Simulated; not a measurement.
Values are calculated unless marked as measured or tabulated.
Cm2+, 94 electrons, occupied as [Rn] 5f8. Level of theory: scalar-relativistic Kohn-Sham, r2SCAN, spin-polarised, spherical densities, finite nucleus; open shells are filled with parallel spins first (spin-orbit coupling, left out, can overturn this in heavy ions); meta-GGA in the generalised Kohn-Sham scheme; Fermi nuclear charge, rms radius 5.8153 fm (a radial shooting solver on a logarithmic mesh with Libxc functionals).

Normalised radial functions P(r) = r R(r), r in bohr:

r	5d down	6s up	6p up
0.0007045	0.0000	0.0623	0.0015
0.0008136	0.0000	0.0683	0.0019
0.0009396	0.0000	0.0745	0.0023
0.001094	0.0000	0.0816	0.0030
0.001263	0.0001	0.0885	0.0037
0.001471	0.0001	0.0961	0.0047
0.001698	0.0001	0.1035	0.0059
0.001961	0.0002	0.1109	0.0074
0.002283	0.0003	0.1184	0.0094
0.002637	0.0004	0.1251	0.0118
0.003046	0.0006	0.1310	0.0147
0.003545	0.0009	0.1360	0.0186
0.004095	0.0014	0.1390	0.0230
0.004729	0.0020	0.1397	0.0285
0.005505	0.0029	0.1374	0.0356
0.006358	0.0043	0.1314	0.0436
0.007401	0.0063	0.1202	0.0538
0.008548	0.0091	0.1043	0.0651
0.009872	0.0130	0.0826	0.0780
0.01149	0.0190	0.0529	0.0934
0.01327	0.0269	0.0185	0.1092
0.01533	0.0379	-0.0213	0.1257
0.01784	0.0539	-0.0675	0.1427
0.02061	0.0745	-0.1122	0.1569
0.0238	0.1016	-0.1538	0.1669
0.02771	0.1388	-0.1884	0.1704
0.032	0.1831	-0.2059	0.1636
0.03725	0.2398	-0.2011	0.1425
0.04302	0.3018	-0.1688	0.1069
0.04968	0.3686	-0.1075	0.0553
0.05784	0.4377	-0.0145	-0.0142
0.0668	0.4915	0.0897	-0.0880
0.07714	0.5209	0.1915	-0.1591
0.08981	0.5081	0.2697	-0.2152
0.1037	0.4389	0.2896	-0.2336
0.1207	0.2944	0.2328	-0.2013
0.1394	0.0915	0.1039	-0.1170
0.161	-0.1569	-0.0752	0.0099
0.1875	-0.4272	-0.2665	0.1608
0.2165	-0.6352	-0.3855	0.2783
0.2501	-0.7366	-0.3878	0.3273
0.2911	-0.6773	-0.2388	0.2724
0.3362	-0.4474	0.0169	0.1184
0.3883	-0.0757	0.3054	-0.0993
0.452	0.3975	0.5317	-0.3275
0.522	0.8273	0.5773	-0.4648
0.6077	1.1603	0.4053	-0.4627
0.7018	1.3012	0.0682	-0.3043
0.8105	1.2643	-0.3446	-0.0259
0.9436	1.0763	-0.7368	0.3222
1.09	0.8253	-0.9735	0.6217
1.258	0.5699	-1.0408	0.8284
1.465	0.3452	-0.9479	0.9137
1.692	0.1926	-0.7606	0.8736
1.954	0.0959	-0.5414	0.7465
2.275	0.0401	-0.3317	0.5645
2.627	0.0152	-0.1828	0.3889
3.058	0.0045	-0.0834	0.2326
3.532	0.0011	-0.0337	0.1263
4.079	0.0002	-0.0114	0.0600
4.749	0.0000	-0.0029	0.0232
5.484	0.0000	-0.0006	0.0079

5d down: eigenvalue -129.17 eV, 2 radial nodes at r = 0.147, 0.398 bohr, <r> = 0.806 bohr, 90 % of the charge inside 1.17 bohr. 6s up: eigenvalue -68.974 eV, 5 radial nodes at r = 0.0142, 0.0591, 0.152, 0.333, 0.719 bohr, <r> = 1.36 bohr, 90 % of the charge inside 1.93 bohr. 6p up: eigenvalue -38.835 eV, 4 radial nodes at r = 0.0562, 0.159, 0.365, 0.820 bohr, <r> = 1.68 bohr, 90 % of the charge inside 2.43 bohr.

Cost: the calculation behind this took 0.3 s of wall time on one thread (processor not recorded).
